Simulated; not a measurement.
All-electron atom: At32+ in [Kr] 4d10 4f6 5f1 (not the ground configuration).

Calculated with a radial shooting solver on a logarithmic mesh with Libxc functionals: scalar-relativistic Kohn-Sham, r2SCAN, spin-polarised, spherical densities, finite nucleus; open shells are filled with parallel spins first (spin-orbit coupling, left out, can overturn this in heavy ions); meta-GGA in the generalised Kohn-Sham scheme; Fermi nuclear charge, rms radius 5.5391 fm.

Energy parts (eV):
part                       energy
total                  -607392.23
kinetic                 695439.03
electron-nucleus      -1460497.91
Hartree                 167620.46
exchange-correlation     -9953.81

Orbitals (lengths in bohr, moments of r in powers of bohr):
| orbital | occ. | eigenvalue (eV) | <r^4> |
|---|---|---|---|
| 1s up | 1 | -97121.39 | 2.957e-07 |
| 1s down | 1 | -97121.42 | 2.957e-07 |
| 2s up | 1 | -18577.97 | 0.00004199 |
| 2s down | 1 | -18577.81 | 0.00004197 |
| 2p up | 3 | -15973.74 | 0.00003574 |
| 2p down | 3 | -15973.55 | 0.00003572 |
| 3s up | 1 | -5405.661 | 0.001474 |
| 3s down | 1 | -5394.326 | 0.001466 |
| 3p up | 3 | -4662.771 | 0.001667 |
| 3p down | 3 | -4651.104 | 0.001657 |
| 3d up | 5 | -3939.910 | 0.001276 |
| 3d down | 5 | -3931.009 | 0.001264 |
| 4s up | 1 | -2071.271 | 0.02684 |
| 4s down | 1 | -2056.137 | 0.02709 |
| 4p up | 3 | -1814.528 | 0.03391 |
| 4p down | 3 | -1800.313 | 0.03423 |
| 4d up | 5 | -1534.053 | 0.03879 |
| 4d down | 5 | -1519.421 | 0.03921 |
| 4f up | 6 | -1242.382 | 0.03551 |
| 4f down | 0 | -1224.898 | 0.03620 |
| 5f up | 1 | -707.2744 | 0.5954 |
| 5f down | 0 | -694.0712 | 0.6137 |

The highest occupied level is 5f up at -707.27 eV. The configuration is held as typed, so some empty levels lie below it. The electron density at the nucleus is 3.801e+06 e/bohr^3 (large components only). The density falls to 0.001 e/bohr^3 at r = 1.53 bohr. Spin moment in Bohr magnetons: 7. The spin density at the nucleus is -56.9 e/bohr^3 (1s 0.2, 2s -12.0, 3s -193.5, 4s 148.4).

Run time: the run behind this needed 0.21 s of wall time on one thread (processor not recorded).
